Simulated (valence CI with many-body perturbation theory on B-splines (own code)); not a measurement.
## Level structure of Pa86+

Method: configuration interaction combined with many-body perturbation theory (CI+MBPT): three valence electrons over a frozen Dirac-Fock core [He], a basis of 11 s, 11 p, 9 d, 7 f, 5 g, 2 h, 1 i functions for each j, with the one-electron correlation potential Σ1 (screened to all orders), the two-electron term Σ2, the three-electron term Σ3, Breit, model QED; selected single and double excitations, second order for the rest (own B-spline code, finite nucleus).

The last digits are not significant, and no measured levels were compared; by estimate large intervals hold to a few tenths of a per cent, small ones and those within an open d or f shell to about a per cent.

Levels 46 to 90 of 109, with energies above the lowest level, (2s^2 2p1/2) J=1/2. "Leading %" is the weight of the configuration and term that name the level; weights of strongly mixed levels are sums over their largest components and can fall short. In the jj column 3d3/2^4 stands for four electrons in 3d with j = 3/2. Lifetimes count E1, E2, E3, M1 and M2 decay at the calculated energies, and are blank where another channel may lead or the interval is too uncertain; long ones can be off by a factor of two.

```tsv
No.	Configuration	Term	J	E (Ry)	Leading %	Lifetime	Leading jj
46	2s.2p.3s	2P°	1/2	1605.0	89	864 as	2s 2p3/2 3s (100 %)
47	2s.2p.3p	2D	5/2	1605.5	44	803 as	2s 2p3/2 3p1/2 (100 %)
48	2s.2p.3p	4P	3/2	1605.6	45	2.06 fs	2s 2p3/2 3p1/2 (100 %)
49	2s.2p.3s	2P°	3/2	1605.9	82	1.66 fs	2s 2p3/2 3s (100 %)
50	2s.2p.3p	2P	1/2	1614.3	46	744 as	2s 2p3/2 3p1/2 (99 %)
51	2s.2p.3p	2D	3/2	1614.3	60	1.13 fs	2s 2p3/2 3p1/2 (99 %)
52	2p2.3s	4P	3/2	1625.8	88	1.97 fs	2p1/2 2p3/2 3s (100 %)
53	2p2.3s	2P	1/2	1626.8	66	974 as	2p1/2 2p3/2 3s (99 %)
54	2p2.3s	2D	5/2	1627.0	66	1.78 fs	2p1/2 2p3/2 3s (100 %)
55	2p2.3s	2D	3/2	1627.8	64	1.02 fs	2p1/2 2p3/2 3s (100 %)
56	2p2.3p	4P°	1/2	1632.4	49	484 as	2p1/2 2p3/2 3p1/2 (100 %)
57	2p2.3p	4D°	3/2	1632.8	54	483 as	2p1/2 2p3/2 3p1/2 (100 %)
58	2p2.3p	2F°	5/2	1633.6	51	484 as	2p1/2 2p3/2 3p1/2 (100 %)
59	2p2.3p	2P°	3/2	1639.0	44	503 as	2p1/2 2p3/2 3p1/2 (99 %)
60	2s.2p.3p	4D	7/2	1687.5	100	40.7 fs	2s 2p3/2 3p3/2 (100 %)
61	2s.2p.3p	2P	3/2	1688.7	55	1.24 fs	2s 2p3/2 3p3/2 (100 %)
62	2s.2p.3p	4P	5/2	1690.5	53	1.35 fs	2s 2p3/2 3p3/2 (100 %)
63	2s.2p.3p	2S	1/2	1691.0	47	747 as	2s 2p3/2 3p3/2 (100 %)
64	2s.2p.3d	4D°	5/2	1694.3	43	235 as	2s 2p3/2 3d3/2 (100 %)
65	2s.2p.3d	4D°	3/2	1695.0	43	215 as	2s 2p3/2 3d3/2 (100 %)
66	2s.2p.3d	2F°	7/2	1695.0	47	250 as	2s 2p3/2 3d3/2 (99 %)
67	2s.2p.3d	4P°	1/2	1695.6	81	240 as	2s 2p3/2 3d3/2 (100 %)
68	2s.2p.3p	2D	5/2	1697.2	70	1.43 fs	2s 2p3/2 3p3/2 (100 %)
69	2s.2p.3p	2P	3/2	1699.1	57	1.57 fs	2s 2p3/2 3p3/2 (100 %)
70	2s.2p.3p	2S	1/2	1699.5	59	7.02 fs	2s 2p3/2 3p3/2 (100 %)
71	2s.2p.3d	2D°	3/2	1703.3	62	220 as	2s 2p3/2 3d3/2 (98 %)
72	2s.2p.3d	2F°	5/2	1703.5	68	243 as	2s 2p3/2 3d3/2 (100 %)
73	2s.2p.3d	2P°	1/2	1704.6	72	210 as	2s 2p3/2 3d3/2 (99 %)
74	2s.2p.3d	4F°	9/2	1713.2	100	743 fs	2s 2p3/2 3d5/2 (100 %)
75	2s.2p.3d	2D°	5/2	1715.5	38	310 as	2s 2p3/2 3d5/2 (92 %)
76	2s.2p.3d	4D°	7/2	1715.9	48	224 as	2s 2p3/2 3d5/2 (89 %)
77	2s.2p.3d	2D°	3/2	1716.3	27	414 as	2s 2p3/2 3d5/2 (65 %)
78	2p2.3p	4P°	1/2	1717.0	25	695 as	2p1/2 2p3/2 3p3/2 (84 %)
79	2p2.3p	4D°	5/2	1717.0	46	900 as	2p1/2 2p3/2 3p3/2 (94 %)
80	2p2.3p	2F°	7/2	1718.1	58	588 as	2p1/2 2p3/2 3p3/2 (87 %)
81	2p2.3p	2D°	3/2	1718.4	34	535 as	2p1/2 2p3/2 3p3/2 (67 %)
82	2s.2p.3d	2P°	1/2	1719.1	66	284 as	2s 2p3/2 3d5/2 (81 %)
83	2p2.3p	4S°	3/2	1720.3	35	941 as	2p1/2 2p3/2 3p3/2 (99 %)
84	2p2.3p	2D°	5/2	1720.9	64	931 as	2p1/2 2p3/2 3p3/2 (95 %)
85	2p2.3d	4F	5/2	1722.5	51	1.73 fs	2p1/2 2p3/2 3d3/2 (100 %)
86	2p2.3d	4F	3/2	1722.6	43	676 as	2p1/2 2p3/2 3d3/2 (100 %)
87	2p2.3d	4D	1/2	1723.4	78	1.10 fs	2p1/2 2p3/2 3d3/2 (100 %)
88	2s.2p.3d	2F°	7/2	1723.4	72	880 as	2s 2p3/2 3d5/2 (97 %)
89	2p2.3p	2P°	1/2	1723.5	84	964 as	2p1/2 2p3/2 3p3/2 (97 %)
90	2p2.3d	2G	7/2	1723.7	57	3.78 fs	2p1/2 2p3/2 3d3/2 (100 %)
```

Time and hardware: the calculation behind this took 5.2 min of wall time on one thread of AMD EPYC 7R43 (Zen 3). The host was shared, so the time is rough.
